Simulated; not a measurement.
One group Y is varied and pulled off as a radical: adamantane-like cage (HGe)3(YGe)O6. Gas-phase values, no solvent. Each species was relaxed from one start; no search for lower structures was made at this level. Strings in code marks are SMILES.

Level of theory: CAM-B3LYP-D3(BJ)/def2-SVP // PBE0-D3(BJ)/def2-SVP. All candidates: neutral, multiplicity 1.

The HOMO–LUMO gap is 8.85 eV. The LUMO is 0.69 eV. The HOMO is -8.16 eV.

Q: Say which member has these values.
A. adamantane-like cage (HGe)3(benzylGe)O6
B. adamantane-like cage (HGe)3(isopropylGe)O6
C. adamantane-like cage (HGe)3(cyclopentylGe)O6
D. adamantane-like cage (HGe)3(n-butylGe)O6

A: A, adamantane-like cage (HGe)3(benzylGe)O6. The others give adamantane-like cage (HGe)3(n-butylGe)O6: 11.03 eV, 1.10 eV, -9.93 eV; adamantane-like cage (HGe)3(cyclopentylGe)O6: 10.95 eV, 1.11 eV, -9.84 eV; adamantane-like cage (HGe)3(isopropylGe)O6: 10.83 eV, 1.09 eV, -9.74 eV
